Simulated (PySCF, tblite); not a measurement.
Isomers of C5H12P2S, one GFN2-xTB conformer each. Single-point energies are computed at PBE0/pcSseg-1 (PySCF, gas phase, no added dispersion term), electronic only.

Problem. Rank them by PBE0/pcSseg-1 energy, lowest first (kcal/mol).
A. `[CH3:1][P:2]1[CH2:3][CH2:4][PH:5](=[S:6])[CH2:7][CH2:8]1` with C1–P2–C3–C4 168°, P2–C3–C4–P5 -66°, C3–C4–P5–S6 180°, C4–P5–C7–C8 -50°
B. `[CH2:1]=[CH:2][PH:3][CH2:4][CH2:5][P@H:6]([CH3:7])=[S:8]` with C1–C2–P3–C4 121°, C2–P3–C4–C5 -166°, P3–C4–C5–P6 -47°, C4–C5–P6–C7 -42°

Solution. A (0.0), B (30.4).

As drawn, the higher has a C=C bond outside aromatic rings, which the lower lacks. GFN2-xTB itself gives, in the same order: 0.0, 31.8. Both levels put the same isomer lowest.

Problem. Which frontier levels, dipoles and rotational constants go with these structures?

Solution. 
| SMILES | HOMO (eV, PBE0/pcSseg-1) | LUMO (eV) | dipole (D) | A, B, C (MHz) |
| --- | --- | --- | --- | --- |
| CP1CC[PH](=S)CC1 | -6.46 | 0.40 | 5.38 | 3121, 655.3, 582.5 |
| C=CPCC[P@H](C)=S | -6.35 | -0.60 | 5.49 | 3558, 469.2, 453.6 |

Problem. What happens when harmonic zero-point energies from GFN2-xTB frequencies are added?

Solution. 
```
          SMILES  ZPE (kcal/mol)  electronic (kcal/mol)  with ZPE (kcal/mol)
CP1CC[PH](=S)CC1            99.2                    0.0                  0.0
C=CPCC[P@H](C)=S            96.1                   30.4                 27.4
```

The zero-point energies span 3.1 kcal/mol. The order is unchanged.

Of two of the runs behind this (PBE0/pcSseg-1 NMR shielding; inputs of 20 atoms), the shorter needed 1.8 min of wall time and the longer 2.3 min, on one thread (processor not recorded).
